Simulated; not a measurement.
Reactions of `[F][SbH][SH]`.

Gas-phase electronic energies from the program, PBE0-D4/def2-TZVP geometries. CCSD(T)/CBS is the MP2 limit (def2-TZVPP, def2-QZVPP) plus CCSD(T) − MP2 in def2-TZVPP, frozen cores. This one scheme is used for every species, atoms too. Functionals use def2-TZVPP. Open shells (•) are unrestricted, without spin–orbit coupling. Spin–orbit coupling would lower the free atoms: a little for F, S. def2 core potentials past Kr. Bonds to Sb, Sn are less sure, by a few kJ/mol each and by 10 to 20 or more in all where they break to atoms, as the def2 sets lack core-valence functions. Each species was taken in one conformer, which may not be the lowest.

```tsv
reaction	HF/CBS(def2) (kJ/mol)	PBE-D4 (kJ/mol)	CCSD(T)/CBS(def2) (kJ/mol)
`[F][SbH][SH]` + H–F → `[F][SbH][F]` + H₂S	-16	6	6
`[F][SbH][SH]` + CH₃OH → `C[O][SbH][F]` + H₂S	23	30	22
`[F][SbH][SH]` + CH₄ → `[CH3][SbH][SH]` + H–F	87	78	65
`[F][SbH][SH]` → `[SH]`• + `[F][SbH]`•	157	289	285
`[F][SbH][SH]` + NH₃ → `[NH2][SbH][SH]` + H–F	69	61	52
`[F][SbH][SH]` + `C[SiH3]` → `C[SiH2][SbH][SH]` + H–F	40	9	5
`[F][SbH][SH]` + ethane → `C[CH2][SbH][SH]` + H–F	92	72	58
`[F][SbH][SH]` → F• + 2 H• + S• + Sb•	809	1356	1326
`[F][SbH][SH]` + `CO[SiH2][SnH3]` → `C[O][SbH][F]` + `S[SiH2][SnH3]`	60	45	47
`[F][SbH][SH]` + `[AlH3]` → `[F][SbH][AlH2]` + H₂S	15	11	12
```

Largest T1 diagnostic: 0.016, for `[F][SbH]`•.

Wall times of runs on species here (2 to 12 atoms): PBE0-D4/def2-TZVPP single point (20 runs), 0.15 to 4.3 s each; PBE0-D4/def2-TZVP vibrational analysis (18 runs), 1.2 s to 2.7 min each. They ran on 2 to 4 threads of various AMD EPYC, Arm Neoverse and Intel Xeon processors (where recorded). Some hosts were shared, and the program was a development build.
